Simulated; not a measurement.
Values are calculated unless marked as measured or tabulated.
Md7+, 94 electrons, occupied as [Rn] 5f(5/2: 5, 7/2: 3) (the NIST ground configuration). Level of theory: Dirac Kohn-Sham, relativistic LDA (MacDonald-Vosko exchange, VWN5 correlation), spin-unpolarised, spherical densities, finite nucleus; Fermi nuclear charge, rms radius 5.89 fm (estimated from 0.836 A^(1/3) + 0.57 fm) (a radial shooting solver on a logarithmic mesh with Libxc functionals).

Normalised radial functions P(r) = r R(r) (large component), r in bohr:

```
   r/bohr * 6p3/2 (the largest magnitude, 1.01, reaches the edge; | marks zero)
0.0008839                             *
 0.001021                             *
 0.001179                             *
 0.001362                             *
 0.001572                             *
 0.001816                             *
 0.002097                             *
 0.002442                             *
  0.00282                             *
 0.003256                             *
 0.003761                             |*
 0.004343                             |*
 0.005016                             |*
 0.005793                             |*
  0.00669                             |*
 0.007726                             | *
 0.008923                             | *
  0.01031                             |  *
   0.0119                             |  *
  0.01374                             |   *
  0.01587                             |   *
  0.01833                             |    *
  0.02117                             |    *
  0.02445                             |    *
  0.02824                             |     *
  0.03261                             |    *
  0.03766                             |    *
  0.04349                             |  *
  0.05063                             |*
  0.05848                            *|
  0.06753                          *  |
  0.07799                       *     |
  0.09007                      *      |
    0.104                      *      |
   0.1201                       *     |
   0.1387                          *  |
   0.1602                             |*
   0.1851                             |     *
   0.2137                             |        *
   0.2468                             |         *
    0.285                             |       *
   0.3292                             |  *
   0.3802                         *   |
   0.4391                  *          |
   0.5071              *              |
   0.5856               *             |
   0.6763                     *       |
    0.781                             | *
    0.902                             |           *
     1.05                             |                    *
    1.213                             |                         *
    1.401                             |                          *
    1.617                             |                       *
    1.868                             |                 *
    2.157                             |           *
    2.491                             |      *
    2.877                             |  *
    3.323                             |*
    3.838                             *
    4.432                             *
```

6p3/2: eigenvalue -112.51 eV, 4 radial nodes at r = 0.0556, 0.155, 0.349, 0.764 bohr, <r> = 1.43 bohr, 90 % of the charge inside 2.01 bohr.

Run time: the calculation behind this took 0.14 s of wall time on one thread (processor not recorded).
